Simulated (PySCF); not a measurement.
Work out the structure from these simulated measurements.

Formula: C7H12OSn.

| Quantity | Value |
| --- | --- |
| Rotational structure | rotational constants A, B, C: 1.198, 0.948, 0.752 GHz [PBE0-D3(BJ)/def2-SVP] |
| UV, first state | lowest singlet excitation: 4.67 eV (265 nm, f = 0.000) [TDDFT B3LYP/def2-SVPD] |
| UV, strongest line | among the 10 lowest singlet transitions: S3 at 5.44 eV (228 nm, f = 0.028) [TDDFT B3LYP/def2-SVPD] |
| Triplet | lowest triplet excitation (Tamm–Dancoff): 4.22 eV [TDA B3LYP/def2-SVPD] |
| 13C NMR | chemical shifts (computed TMS as zero) by class: 136.2 (3 C), 134.7 (3 C), 56.9 (1 C) ppm [GIAO KT2/pcSseg-1 (def2-TZVP on Sn)] |
| Polarisability | 129.9 au [B3LYP/def2-SVPD] |

Gas-phase values; electronic properties from PySCF, density fitting. Levels stand in brackets. Isolated species at its PBE0-D3(BJ)/def2-SVP geometry (one conformer only). Atoms past krypton carry effective core potentials; spin–orbit coupling is left out. NMR values are class means; diastereotopic atoms form classes of their own.

**Question.** Propose a structure and show how it fits.

**Answer.** 7 carbons fall into 3 classes; from least to most shielded: carbon bonded to C and 2 H (136.2 ppm, 3 C), carbon bonded to C, Sn and H (134.7 ppm, 3 C, up to 4.1 ppm apart in this geometry), carbon bonded to O and 3 H (56.9 ppm). The optimised geometry has point group C1 and is an asymmetric top. Structure: Sn(vinyl)3(OMe), `C=[CH][Sn]([CH]=C)([CH]=C)[O]C`. The assignments are read from this structure; whether some other isomer fits the data as well wasn't checked. NMR values of atoms bound to Sn lack the spin–orbit term that these neighbours bring.

Wall times with 21 atoms in the input: KT2/pcSseg-1 Sn:def2-TZVP NMR shielding, 4 min; TDDFT B3LYP/def2-SVPD, 5.5 min; PBE0-D3(BJ)/def2-SVP geometry optimisation, 18 min. They ran on one thread of Intel Xeon at 2.5 GHz. Each time covers all that its run computed. The hosts were shared, so the times are rough.
